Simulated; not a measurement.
Cost and result up the ladder for C12H8F6IP (relaxed from a model of dibenziodolium hexafluorophosphate, whose bonding it doesn't keep) (28 atoms). The state is a singlet with charge 0. Geometry: PBE-D4/def2-SVP.

```xyz
28

F     1.575    0.737   -3.493
P     0.210    1.180   -2.771
F     0.910    2.585   -2.403
F     1.592    0.541   -0.836
F    -0.641    1.619   -4.032
F    -0.869    1.484   -1.606
F    -0.199   -0.372   -2.676
C    -1.721   -3.124   -0.723
C    -2.426   -1.962   -0.377
C    -1.754   -0.901    0.239
C    -0.372   -0.969    0.523
C     0.311   -2.158    0.182
C    -0.352   -3.227   -0.438
I     2.366   -2.409    0.659
C     1.241    0.963    0.422
C     1.835    2.125    0.905
C     1.470    2.573    2.184
C     0.521    1.860    2.933
C    -0.065    0.699    2.407
C     0.287    0.216    1.130
H    -2.235   -3.964   -1.216
H    -3.500   -1.877   -0.597
H    -2.290    0.027    0.486
H     0.200   -4.142   -0.693
H     2.556    2.662    0.274
H     1.927    3.487    2.591
H     0.232    2.210    3.934
H    -0.810    0.137    2.990
```

The program on 2 threads of AMD EPYC 7R13 on a shared host and a share (18 GiB) of an NVIDIA H100 80GB HBM3. Times are rough, and most runs start from the orbitals of an earlier one. ωB97X-V/def2-TZVP serves as the yardstick here, not as an exact answer. Differences are given only for rows in sets of like size (and for xTB, whose basis is part of the method), since another set adds its own error. Binding counts from free atoms at the same level (F doublet, P quartet, C triplet, I doublet, H doublet; other spins of the atoms weren't run), without zero-point energy or a counterpoise term.

In the def2 sets I takes a core potential; there is no spin–orbit coupling. LC-ωPBE has ω = 0.4 bohr⁻¹. Correlated methods freeze 27 core orbitals; core or outer-core shells of I are correlated, in sets that lack core-valence functions. The rows differ in basis, and correlated rows in double-zeta sets carry the largest basis error. Single mean-field runs in def2-TZVP are fitted with def2-universal-jkfit. In the singlet geometry the species has come apart into loosely held pieces.

Run but left out: HF/STO-3G (restricted singlet, unstable in another Hartree–Fock run and untested here).

Correlated methods converge slowly with the basis, most of all in double-zeta sets.

```csv
level,functions,wall time
PBE-D4/def2-SVP,336,3.1 s
PBE0-D4/def2-SVP,336,3.7 s
r2SCAN-D4/def2-TZVP,693,5.5 s
MP2/def2-SVP,336,5.5 s
PBE-D4/def2-TZVP (with forces),693,6 s
PBE0-D4/def2-TZVP (with forces),693,7.5 s
LC-ωPBE/def2-TZVP,693,8.5 s
ωB97X-V/def2-TZVP,693,9.5 s
```

Task: Estimate what each level gives for the binding energy per atom (eV).

Result: 
```
                          level  binding energy per atom (eV)  difference from ωB97X-V/def2-TZVP (eV)                  remarks
                PBE-D4/def2-SVP                          5.12                                       –                        –
               PBE0-D4/def2-SVP                          4.96                                       –                        –
            r2SCAN-D4/def2-TZVP                          4.90                                    0.04                        –
                   MP2/def2-SVP                          4.77                                       –  restricted SCF unstable
 PBE-D4/def2-TZVP (with forces)                          5.07                                    0.21                        –
PBE0-D4/def2-TZVP (with forces)                          4.92                                    0.06                        –
              LC-ωPBE/def2-TZVP                          4.85                                    0.00                        –
              ωB97X-V/def2-TZVP                          4.85                                    0.00                        –
```
